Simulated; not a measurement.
A set of 12 reactions (group exchange), with CCSD(T)/CBS values in kJ/mol:

| reaction | ΔE |
| --- | --- |
| `C=C(Cl)[SiH2][SiH3]` + BH₃ → `BC(=C)[SiH2][SiH3]` + HCl | -81.0 |
| `[SiH3][SiH2][SiH2][SiH3]` + `[AlH3]` → `[AlH2][SiH2][SiH3]` + `[SiH3][SiH3]` | -1.2 |
| `C[O][Ge][S]C` + `COC=O` → `C[S][GeH]` + `COC(=O)OC` | 67.5 |
| `CBO[SiH2][SiH3]` + `[CH2]1[AlH][SiH2]1` → `[SiH3][SiH2][SiH]1[CH2][AlH]1` + `CBO` | 47.4 |
| `BCBF` + `[SiH3]Cl` → `FB[SiH2]Cl` + `BC` | 54.4 |
| `C[CH2][In]([OH])[SH]` + `CCCOC` → `C[O][In]([OH])[SH]` + `CCCCC` | -65.1 |
| `[F][GeH2][SiH3]` + `O=COCI` → `[F][GeH2][I]` + `O=COC[SiH3]` | -99.2 |
| `F[SiH2]P` + `[SiH3][SeH]` → `P[SiH2][SeH]` + `F[SiH3]` | -5.4 |
| `CC[SiH](Cl)OC` + `C#COC=C` → `C#C[SiH](Cl)OC` + `C=COCC` | -72.1 |
| `[OH][GeH2][NH][SiH](O)O` + `C[SiH](O)Cl` → `[OH][GeH2][CH2][SiH](O)Cl` + `N[SiH](O)O` | 26.0 |
| `Cl[SiH2]C#C[SiH2]Cl` + `F[SiH3]` → `F[SiH2]C#C[SiH2]Cl` + `[SiH3]Cl` | -3.0 |
| `C[CH2][AlH][OH]` + `C#CC=S` → `[OH][AlH][CH]=S` + `C#CCC` | -12.4 |

Computed with an electronic-structure code on PBE0-D4/def2-TZVP structures; ΔE is electronic, products minus reactants. CCSD(T)/CBS is the MP2 limit (def2-TZVPP, def2-QZVPP) plus CCSD(T) − MP2 in def2-TZVPP, frozen cores. This one scheme is used for every species. DFT in def2-TZVPP. B3LYP here is the variant with VWN-RPA as its local correlation; programs differ in this. Elements past krypton have def2 core potentials. For Ge, I, In, Se outer-core shells are correlated without core-valence functions, which leaves a few kJ/mol of doubt a bond. Scalar relativity is left out up to krypton. One conformer a species, not always the lowest.

Task: Give the mean, mean absolute and largest difference (level minus CCSD(T)/CBS, kJ/mol) for: PBE-D4, PBE0-D4, B3LYP-D4, B2PLYP, PBE, PBE0, B3LYP, HF/def2-TZVPP, MP2/def2-TZVPP, SCS-MP2/def2-TZVPP, CCSD/def2-TZVPP, HF/def2-QZVPP, SCS-MP2/def2-QZVPP, MP2/CBS(def2). (Estimate.)

Result: the program gave:
```tsv
level	mean	mean absolute	largest
PBE-D4	1.7	7.5	-22.4
PBE0-D4	0.0	6.0	-16.0
B3LYP-D4	3.0	3.7	11.6
B2PLYP	1.8	3.1	7.7
PBE	1.3	8.3	-22.1
PBE0	-0.4	6.8	-15.5
B3LYP	2.3	4.7	11.9
HF/def2-TZVPP	-1.7	9.9	29.9
MP2/def2-TZVPP	1.6	3.1	6.7
SCS-MP2/def2-TZVPP	1.7	3.4	8.9
CCSD/def2-TZVPP	-0.2	2.6	-6.0
HF/def2-QZVPP	-1.5	10.1	32.3
SCS-MP2/def2-QZVPP	1.5	3.5	9.7
MP2/CBS(def2)	1.3	3.4	8.7
```

The largest T1 diagnostic in the set is 0.016, for `C#CC=S` (customary mark 0.02).

CCSD(T)/CBS is a level of theory with its own doubt, and the functionals carry their triple-zeta basis error, so these figures describe this set and don't rank the functionals.

Wall-clock times of runs on species here (2 to 17 atoms): PBE-D4/def2-TZVPP single point (46 runs), 0.25 to 16 s each on 2 to 4 threads, plus one NVIDIA H100 GPU for 6 of the runs; B3LYP-D4/def2-TZVPP single point (46 runs), 0.25 to 18 s each on 2 to 4 threads, plus one NVIDIA H100 GPU for 6 of the runs; PBE0-D4/def2-TZVP relaxation (46 runs), 0.65 s to 3.9 min each on 2 to 4 threads, plus one NVIDIA H100 GPU for 7 of the runs; PBE0-D4/def2-TZVP vibrational analysis (35 runs), 1.5 s to 4.1 min each on 2 to 4 threads. They ran on various AMD EPYC, Arm Neoverse and Intel Xeon processors (where recorded). Some hosts and some GPUs were shared with other jobs. The program was a development build.
